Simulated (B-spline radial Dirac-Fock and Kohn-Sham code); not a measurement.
Level of theory: Dirac-Fock energy differences between relaxed states, corrected for Breit and QED terms; a B-spline atomic structure program. Free neutral atoms.

Q: Order these X-ray lines by photon energy, lowest first.
A. Sn Lα2
B. Bk Mγ
C. Cu Kβ1
D. In Lβ2
E. I Lγ5
F. Tm Lℓ

A: A (3436.3 eV), D (3715.7 eV), B (4082.1 eV), E (4656.8 eV), F (6335.9 eV), C (8902.9 eV).

Values without a named source are computed, but for edge energies of neutral atoms, which are taken from tables.
